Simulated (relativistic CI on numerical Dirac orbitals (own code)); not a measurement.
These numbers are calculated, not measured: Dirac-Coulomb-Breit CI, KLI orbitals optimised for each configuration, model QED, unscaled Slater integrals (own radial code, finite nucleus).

Configuration list (outside the closed core [Ar] 3d10): 4s²4p⁶4d¹⁰4f¹², 4s²4p⁶4d⁹4f¹³, 4s²4p⁶4d¹⁰4f¹¹5s, 4s²4p⁶4d⁸4f¹⁴, 4s²4p⁶4d¹⁰4f¹⁰5s², 4s²4p⁵4d¹⁰4f¹³, 4s²4p⁶4d¹⁰4f¹¹5p, 4s²4p⁶4d¹⁰4f¹⁰5s5p, 4s²4p⁶4d⁹4f¹²5s, 4s²4p⁶4d¹⁰4f¹¹5d, 4s²4p⁶4d⁹4f¹¹5s², 4s²4p⁴4d¹⁰4f¹⁴, 4s²4p⁶4d¹⁰4f¹⁰5s5d, 4s²4p⁶4d¹⁰4f¹⁰5p², 4s²4p⁶4d⁸4f¹³5s, 4s4p⁶4d¹⁰4f¹³, 4s²4p⁶4d¹⁰4f¹¹5f, 4s²4p⁶4d⁹4f¹²5p, 4s²4p⁵4d⁹4f¹⁴, 4s²4p⁶4d¹⁰4f¹¹6s, 4s²4p⁶4d¹⁰4f¹¹5g, 4s²4p⁶4d⁸4f¹³5d, 4s²4p⁵4d¹⁰4f¹¹5s², 4s²4p⁵4d¹⁰4f¹²5s, 4p⁶4d¹⁰4f¹⁴, 4s²4p⁶4d¹⁰4f¹¹6d, 4s4p⁶4d⁹4f¹⁴, 4s²4p⁶4d¹⁰4f¹¹7s, 4s²4p⁴4d¹⁰4f¹³5s, 4s4p⁵4d¹⁰4f¹⁴, 4s4p⁶4d¹⁰4f¹²5s, 4s4p⁵4d¹⁰4f¹³5s, 4p⁶4d¹⁰4f¹³5s, 4s4p⁶4d¹⁰4f¹²6s, 4p⁶4d¹⁰4f¹³5p. Levels of other configurations are missing.

At this charge energies of transitions that change n are usually good to better than 1 %, and those within a shell (Δn = 0) to a few per cent.

Outline of the computed level scheme of Mt LII. Lowest level of each configuration: 4s²4p⁶4d¹⁰4f¹² ³H6 at 0.000 eV; 4s²4p⁶4d¹⁰4f¹¹5s ⁵I°8 at 413.603 eV.

Some strong electric-dipole decays among the lowest 45 levels: 4s²4p⁶4d¹⁰4f¹¹5s ³D°1 → 4s²4p⁶4d¹⁰4f¹² ¹D2 (7.7e+07 s⁻¹); 4s²4p⁶4d¹⁰4f¹¹5s ³D°1 → 4s²4p⁶4d¹⁰4f¹² ³P0 (5.0e+07 s⁻¹); 4s²4p⁶4d¹⁰4f¹¹5s ¹F°3 → 4s²4p⁶4d¹⁰4f¹² ¹D2 (4.0e+07 s⁻¹); 4s²4p⁶4d¹⁰4f¹¹5s ³P°2 → 4s²4p⁶4d¹⁰4f¹² ¹D2 (3.9e+07 s⁻¹); 4s²4p⁶4d¹⁰4f¹¹5s ³I°6 → 4s²4p⁶4d¹⁰4f¹² ³H5 (2.5e+07 s⁻¹); 4s²4p⁶4d¹⁰4f¹¹5s ³G°5 → 4s²4p⁶4d¹⁰4f¹² ³F4 (2.0e+07 s⁻¹); 4s²4p⁶4d¹⁰4f¹¹5s ³H°6 → 4s²4p⁶4d¹⁰4f¹² ³H6 (1.6e+07 s⁻¹); 4s²4p⁶4d¹⁰4f¹¹5s ³F°4 → 4s²4p⁶4d¹⁰4f¹² ¹G4 (1.3e+07 s⁻¹).

LS names give the leading component of a level, which can be under half, so a name can repeat, a term be missing and a line seem to break the LS rules.

The run behind this took 18 s (wall time) on one thread (processor not recorded).
